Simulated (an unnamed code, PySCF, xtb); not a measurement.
Gas-phase reaction R1 + R2 → P1, each structure at its B3LYP-D3(BJ)/def2-TZVP stationary point, reached from a drawn start (curvature not checked).
R1, H6OSi2 (SMILES [SiH3]O[SiH3]) (charge 0, multiplicity 1):
```tsv
atom	x (Å)	y (Å)	z (Å)
O	-0.0035	-0.1903	-0.4252
Si	1.5784	-0.0497	-0.0303
H	1.7540	-0.2138	1.4323
H	2.3367	-1.1000	-0.7427
H	2.0820	1.2834	-0.4329
Si	-1.5788	0.0217	-0.0359
H	-2.3807	-0.9984	-0.7446
H	-1.7658	-0.1261	1.4271
H	-2.0222	1.3733	-0.4476
```
P1, FH7OSi2 (SMILES F.[SiH3]O[SiH3]) (charge 0, multiplicity 1):
```xyz
11

O     -0.00498    -0.07628    -0.14050
Si     1.53564     0.12623     0.45701
H      1.56057    -0.31075     1.87067
H      2.43678    -0.69965    -0.36605
H      1.90859     1.55386     0.37175
Si    -1.54262     0.15172     0.45442
H     -2.47970    -0.22218    -0.61952
H     -1.73261    -0.70438     1.64514
H     -1.71527     1.57118     0.83341
H      0.00379    -0.57275    -1.79934
F      0.02992    -0.81700    -2.70710
```
R2: HF (SMILES F), charge 0, multiplicity 1.

P less R. No zero-point or thermal terms. One arrangement of each flexible species, with no search for the lowest. No counterpoise correction.

Run with the unnamed code; PySCF for the D3/D4 terms; xtb for the GFN methods. All values are computed, each at the level named.

Problem. One of these levels gives -64.5 meV for the reaction energy. Which one is it?
(A) BHLYP/def2-TZVPPD
(B) GFN1-xTB
(C) GFN2-xTB
(D) BHLYP-D3(BJ)/def2-TZVPPD

Solution. B, GFN1-xTB. The others give -339.6 (GFN2-xTB), -209.4 (BHLYP/def2-TZVPPD), -270.9 (BHLYP-D3(BJ)/def2-TZVPPD)
